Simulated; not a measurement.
Mn, configuration [Ne] 3s2 3p5.75 3d5.25 4s2 (fractional occupations, a model configuration).

Calculated with a radial shooting solver on a logarithmic mesh with Libxc functionals: Dirac Kohn-Sham, LDA (Slater exchange, Perdew-Wang correlation), spin-unpolarised, spherical densities, point nucleus; open shells fill j = l - 1/2 first.

Energy parts (hartree):
total: -1155.73731
kinetic: 1169.99627
electron-nucleus: -2763.24044
Hartree: 487.22752
exchange-correlation: -49.72067

Orbitals (lengths in bohr, moments of r in powers of bohr; r(max) is where P^2 peaks; r(90%) holds 90 % of the orbital's charge):
1s1/2: occ. 2; eigenvalue (hartree) -235.7264; r(max) 0.03994; r(90%) 0.109
2s1/2: occ. 2; eigenvalue (hartree) -27.28360; r(max) 0.2330; r(90%) 0.434
2p1/2: occ. 2; eigenvalue (hartree) -23.41073; r(max) 0.1866; r(90%) 0.403
2p3/2: occ. 4; eigenvalue (hartree) -23.02817; r(max) 0.1891; r(90%) 0.407
3s1/2: occ. 2; eigenvalue (hartree) -3.14717; r(max) 0.7363; r(90%) 1.28
3p1/2: occ. 2; eigenvalue (hartree) -2.04248; r(max) 0.7462; r(90%) 1.39
3p3/2: occ. 3.75; eigenvalue (hartree) -1.99533; r(max) 0.7534; r(90%) 1.40
3d3/2: occ. 4; eigenvalue (hartree) -0.26652; r(max) 0.7549; r(90%) 2.14
3d5/2: occ. 1.25; eigenvalue (hartree) -0.26212; r(max) 0.7575; r(90%) 2.15
4s1/2: occ. 2; eigenvalue (hartree) -0.19461; r(max) 2.485; r(90%) 4.68

The highest occupied level is 4s1/2 at -5.295 eV. Summed over all electrons, <r^2> = 40.12 bohr^2, which gives a Langevin (diamagnetic) susceptibility term of -31.8 x 10^-6 cm^3/mol.

The calculation behind this took 0.13 s of wall time on one thread (processor not recorded).
